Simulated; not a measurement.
Input:

```yaml
crystal:
  periodic: [false, false, false]
  atoms:
    - { symbol: C, position_ang: [0.3442, -2.3659, -0.6576] }
    - { symbol: Si, position_ang: [1.5166, -0.9145, -0.6185] }
    - { symbol: C, position_ang: [1.0014, 0.3093, 0.7027] }
    - { symbol: B, position_ang: [-0.3254, 0.9455, 0.4055] }
    - { symbol: C, position_ang: [-0.6073, 1.9013, -0.8516] }
    - { symbol: C, position_ang: [-1.6273, 0.6123, 1.3613] }
    - { symbol: H, position_ang: [-0.6828, -1.9272, -0.9234] }
    - { symbol: H, position_ang: [0.6516, -3.0403, -1.4424] }
    - { symbol: H, position_ang: [0.2611, -2.7959, 0.3663] }
    - { symbol: H, position_ang: [1.5525, -0.2378, -1.9012] }
    - { symbol: H, position_ang: [2.8467, -1.4448, -0.2962] }
    - { symbol: H, position_ang: [1.0305, -0.2183, 1.706] }
    - { symbol: H, position_ang: [1.74, 1.1456, 0.7553] }
    - { symbol: H, position_ang: [0.66229, 1.49481, 0.10279] }
    - { symbol: H, position_ang: [-1.3525, 1.4487, -1.525] }
    - { symbol: H, position_ang: [-0.9757, 2.9242, -0.457] }
    - { symbol: H, position_ang: [-1.3851, 0.9592, 2.3945] }
    - { symbol: H, position_ang: [-1.8138, -0.4813, 1.3764] }
    - { symbol: H, position_ang: [-2.5399, 1.1033, 1.0161] }
basis:
  gaussian: { orbitals: "6-31G" }
hamiltonian:
  xc: r2scanh
relax:
  f_tol: 0.02
  max_steps: 50
```

Run as:

```bash
$ dft run input.yaml --threads 2 --pin off --max-ram 3072MiB --backend cpu --events-out ev --progress --plain --runs-dir out
```

Hardware: 2 threads of AMD EPYC 7B13 (Zen 3), on a shared host.

**Question.** Roughly how long does this run take, and how much memory?

**Answer.** 97 s, with a peak of 0.27 GiB, for 21 ionic steps.
